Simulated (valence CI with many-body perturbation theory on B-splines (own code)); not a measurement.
Results of a calculation; reference values are marked as such.
Cm63+: what each term of the Hamiltonian does

Level of theory: valence CI with perturbative core correlation (CI+MBPT): five valence electrons over a frozen Dirac-Fock core [Ar] 3d10, a basis of 9 s, 9 p, 8 d, 6 f, 3 g, 1 h functions for each j, with the one-electron correlation potential Σ1, the two-electron term Σ2, the three-electron term Σ3, Breit, model QED; selected CI, second order for the rest (own B-spline code, finite nucleus).

The last digits are not significant, and no measured levels were compared; by estimate large intervals hold to a few tenths of a per cent, small ones and those within an open d or f shell to about a per cent. Among the levels kept, up to 520 cm⁻¹ of a level comes from second order outside the variational space, and about a tenth of that is noise between levels of different J, which matters for small intervals.

Each rung adds one term. CI alone is the Dirac-Coulomb CI over the frozen core; QED comes last and gives the full result, which names the levels. Energies are above (4s^2 4p1/2^2 4p3/2) J=3/2 on the same rung, in eV.

Levels are named by their leading jj configuration (3d3/2^4 stands for four electrons in 3d with j = 3/2), which in mixed levels can hold well under half, so a name can repeat and another be missing. Letters in brackets count levels of one name in rising energy.

| Level | CI alone | + Σ1 | + Σ2 | + Σ3 | + Breit | Full |
| --- | --- | --- | --- | --- | --- | --- |
| (4s^2 4p1/2^2 4d3/2) J=3/2 | 237.35 | 236.97 | 236.67 | 236.70 | 236.26 | 235.35 |
| (4s^2 4p1/2^2 4d5/2) J=5/2 | 328.48 | 328.31 | 327.52 | 327.53 | 325.66 | 324.93 |
| (4s^2 4p1/2 4p3/2^2) J=3/2 | 385.02 | 385.56 | 386.08 | 386.11 | 381.92 | 382.09 |
| (4s^2 4p1/2 4p3/2^2) J=5/2 | 392.84 | 393.38 | 393.81 | 393.82 | 389.48 | 389.65 |
| (4s^2 4p1/2 4p3/2^2) J=1/2 | 402.85 | 403.40 | 403.71 | 403.69 | 399.57 | 399.74 |
| (4s 4p1/2^2 4p3/2^2) J=5/2 | 547.70 | 548.04 | 548.41 | 548.49 | 547.10 | 543.87 |
| (4s 4p1/2^2 4p3/2^2) J=1/2 | 570.34 | 570.68 | 570.63 | 570.66 | 569.37 | 566.21 |
| (4s 4p1/2^2 4p3/2^2) J=3/2 | 572.64 | 572.97 | 572.64 | 572.69 | 571.15 | 568.11 |
| (4s^2 4p1/2^2 4f5/2) J=5/2 | 586.39 | 586.15 | 585.33 | 585.13 | 582.58 | 581.65 |
| (4s^2 4p1/2^2 4f7/2) J=7/2 | 614.57 | 614.48 | 613.68 | 613.45 | 609.97 | 609.13 |
| (4s^2 4p1/2 4p3/2 4d3/2) J=5/2 [a] | 620.80 | 620.97 | 621.22 | 621.30 | 616.47 | 615.73 |
| (4s^2 4p1/2 4p3/2 4d3/2) J=3/2 [a] | 622.14 | 622.31 | 622.46 | 622.53 | 617.83 | 617.06 |
| (4s^2 4p1/2 4p3/2 4d3/2) J=1/2 [a] | 621.99 | 622.16 | 622.37 | 622.44 | 617.83 | 617.09 |
| (4s^2 4p1/2 4p3/2 4d3/2) J=7/2 | 629.16 | 629.33 | 629.52 | 629.57 | 624.56 | 623.83 |
| (4s^2 4p1/2 4p3/2 4d3/2) J=5/2 [b] | 651.55 | 651.73 | 650.88 | 650.87 | 646.11 | 645.34 |
| (4s^2 4p1/2 4p3/2 4d3/2) J=3/2 [b] | 655.13 | 655.32 | 654.09 | 654.07 | 649.60 | 648.65 |
| (4s^2 4p1/2 4p3/2 4d3/2) J=1/2 [b] | 655.98 | 656.16 | 655.11 | 655.10 | 650.59 | 649.75 |
| (4s^2 4p1/2 4p3/2 4d5/2) J=7/2 [a] | 700.15 | 700.53 | 700.74 | 700.83 | 694.76 | 694.21 |
| (4s^2 4p1/2 4p3/2 4d5/2) J=9/2 | 709.32 | 709.70 | 709.84 | 709.89 | 703.55 | 703.00 |
| (4s^2 4p1/2 4p3/2 4d5/2) J=3/2 [a] | 710.71 | 711.09 | 710.89 | 710.95 | 704.94 | 704.37 |
| (4s^2 4p1/2 4p3/2 4d5/2) J=5/2 [a] | 713.64 | 714.02 | 713.86 | 713.90 | 707.74 | 707.17 |
| (4s^2 4p1/2 4p3/2 4d5/2) J=5/2 [b] | 728.24 | 728.62 | 727.63 | 727.62 | 721.64 | 721.04 |
| (4s^2 4p1/2 4p3/2 4d5/2) J=7/2 [b] | 730.42 | 730.80 | 730.06 | 730.04 | 723.78 | 723.22 |
| (4s^2 4p1/2 4p3/2 4d5/2) J=3/2 [b] | 733.73 | 734.11 | 733.56 | 733.52 | 727.53 | 726.97 |
| (4s^2 4p1/2 4p3/2 4d5/2) J=1/2 | 735.83 | 736.21 | 735.45 | 735.41 | 729.56 | 728.97 |
| (4s 4p1/2^2 4p3/2 4d3/2) J=5/2 [a] | 781.74 | 781.71 | 781.91 | 782.03 | 780.27 | 776.09 |
| (4s 4p1/2^2 4p3/2 4d3/2) J=3/2 [a] | 782.60 | 782.57 | 782.69 | 782.82 | 781.12 | 776.96 |
| (4s 4p1/2^2 4p3/2 4d3/2) J=1/2 [a] | 782.91 | 782.88 | 783.05 | 783.18 | 781.63 | 777.44 |
| (4s^2 4p3/2^3) J=3/2 | 789.20 | 790.29 | 791.11 | 791.12 | 782.85 | 783.14 |
| (4s 4p1/2^2 4p3/2 4d3/2) J=7/2 | 789.91 | 789.88 | 790.03 | 790.12 | 788.18 | 783.99 |
| (4s 4p1/2^2 4p3/2 4d3/2) J=3/2 [b] | 803.72 | 803.69 | 803.32 | 803.41 | 801.53 | 797.47 |

How does the ionisation energy move along the ladder, and which term matters most?

CI alone 4322.3, + Σ1 4324.0, + Σ2 4324.5, + Σ3 4324.1, + Breit 4320.1, + QED 4319.5 eV. The largest step is Breit, -4.0 eV. NIST lists 4317 ± 19 eV (theoretical).

Time and hardware: the run behind this needed 4.1 min of wall time on one thread of Arm Neoverse V1. The host was shared, so the time is rough.
